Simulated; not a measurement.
# Which method gave which barrier?

Saddle point of CH₁₀OSi₂, singlet (CH₆Si ([CH3][SiH3]) + SiH₄O ([OH][SiH3]) → CH₈OSi₂ ([CH3][SiH2][O][SiH3]) + H₂; bonds formed: Si1–O7, H2–H6; bonds broken: Si1–H2, H6–O7), PBE0-D4/def2-TZVP structure:

```
atom    x (Å)    y (Å)    z (Å)
 Si1  -0.5376   0.0462  -0.7681
  H2  -0.5563   1.7134  -0.3370
  H3   0.0309  -1.3581  -0.8294
  H4  -0.3554   0.4634  -2.1878
  C5  -2.2921  -0.2321  -0.1877
  H6   0.3570   1.3663   0.3553
  O7   0.7773   0.3823   0.5464
 Si8   2.3099  -0.2501   0.8265
  H9  -2.2956  -0.3858   0.8953
 H10  -2.9307   0.6244  -0.4080
 H11  -2.7085  -1.1300  -0.6509
 H12   3.0157  -0.4387  -0.4617
 H13   3.0216   0.7381   1.6695
 H14   2.1635  -1.5392   1.5376
```

Basis: def2-TZVPP, with def2-QZVPP for the basis limit; cores frozen in the correlated methods. Extrapolation: Hartree–Fock as exp(−7.88 √X), correlation as X^−2.97. Four methods, as single points on the PBE0-D4 structures, gave these electronic barriers from the start structure: 136.8, 145.0, 173.8, 221.0 kJ/mol.

(1) The methods were, in alphabetical order, BHLYP-D4, HF, PBE-D4, r2SCAN-D4. Which gave which? (Judge from chemistry; the calculation decides.)

The T1 diagnostic stays at or below 0.012.

Answers

(1) By the calculation: PBE-D4 136.8; r2SCAN-D4 145.0; BHLYP-D4 173.8; HF 221.0 kJ/mol. For comparison, CCSD(T) at an estimated basis limit (MP2 extrapolated from triple and quadruple zeta, plus CCSD(T) − MP2 in triple zeta) gives 162.7 kJ/mol.

Labels in which every atom is bracketed show which atoms are joined, not bond orders.

For scale, one of the runs: CCSD(T)/def2-TZVPP, 286 basis functions, launched by `dft run in.yaml --threads 8 --pin off --events-out ev --progress --plain --max-ram 19148MiB`. The run took 2 min on 8 CPU threads of an Arm Neoverse V1 (shared host), with 8.3 GiB of host memory at its peak.
